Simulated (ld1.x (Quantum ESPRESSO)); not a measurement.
## Logarithmic derivatives: fluorine, ultrasoft

* Element: F
* Generator: ld1.x (Quantum ESPRESSO) 7.5
* Type: ultrasoft
* Functional: LDA (PZ)
* Relativity: non-relativistic
* Frozen core: [He]
* Valence charge: 7
* Reference configuration: 2s2 2p5
* Partial waves: 2s (bound): rcut 0.75, rcutus 0.85 bohr; 2s channel at 0.5 Ry: rcut 0.75, rcutus 0.85 bohr; 2p (bound): rcut 1.20, rcutus 1.35 bohr; 2p channel at 0.25 Ry: rcut 1.20, rcutus 1.35 bohr
* Local potential: all-electron potential smoothed inside 1.30 bohr (lloc = -1)
* Core correction: Bessel-smoothed model core inside 0.75 bohr
* Augmentation charge: PSQ, inside the norm-conserving radii

The phase is arctan(r·u′/u) with u = r·R(r), unwrapped; energies in Ry, scanned from -4 to 5 Ry. A pole is an energy at which the radial function vanishes at the test radius. The pseudo phase is shifted by a multiple of π to meet the all-electron one at the reference energy, and phase errors are pseudo minus all-electron; the curves can meet again beyond the range given. Levels narrower than the energy grid can be missing from the lists of poles.

For each channel, where are the poles, and over which energies does the pseudopotential scatter like the atom?

| channel | radius (bohr) | reference energy (Ry) | poles, all-electron | poles, pseudo | unbroken range about the reference energy with phases within 0.05 rad | phase error 1 Ry above the reference energy (rad) |
| --- | --- | --- | --- | --- | --- | --- |
| s | 1.50 | -2.17 | -0.81 | -0.81 | the whole range | -0.000 |
| p | 1.50 | -0.83 | 0.45 | 0.45 | the whole range | +0.000 |

Phases in the s channel:

| E (Ry) | all-electron | pseudo |
| --- | --- | --- |
| -4.00 | 0.982 | 0.982 |
| -3.76 | 0.903 | 0.903 |
| -3.52 | 0.792 | 0.792 |
| -3.28 | 0.623 | 0.623 |
| -3.04 | 0.357 | 0.357 |
| -2.80 | -0.038 | -0.038 |
| -2.56 | -0.499 | -0.499 |
| -2.32 | -0.873 | -0.873 |
| -2.08 | -1.119 | -1.119 |
| -1.84 | -1.276 | -1.276 |
| -1.60 | -1.382 | -1.382 |
| -1.36 | -1.458 | -1.458 |
| -1.12 | -1.515 | -1.515 |
| -0.88 | -1.560 | -1.560 |
| -0.64 | -1.596 | -1.596 |
| -0.40 | -1.627 | -1.627 |
| -0.16 | -1.654 | -1.654 |
| 0.08 | -1.678 | -1.678 |
| 0.32 | -1.700 | -1.700 |
| 0.56 | -1.720 | -1.720 |
| 0.80 | -1.739 | -1.739 |
| 1.04 | -1.758 | -1.758 |
| 1.28 | -1.776 | -1.776 |
| 1.52 | -1.795 | -1.795 |
| 1.76 | -1.813 | -1.813 |
| 2.00 | -1.832 | -1.832 |
| 2.24 | -1.852 | -1.852 |
| 2.48 | -1.873 | -1.873 |
| 2.72 | -1.895 | -1.895 |
| 2.96 | -1.919 | -1.919 |
| 3.20 | -1.944 | -1.945 |
| 3.44 | -1.973 | -1.973 |
| 3.68 | -2.005 | -2.005 |
| 3.92 | -2.041 | -2.041 |
| 4.16 | -2.082 | -2.082 |
| 4.40 | -2.129 | -2.129 |
| 4.64 | -2.183 | -2.184 |
| 4.88 | -2.248 | -2.249 |

The run behind this needed 1.5 s of wall time on one thread (processor not recorded).
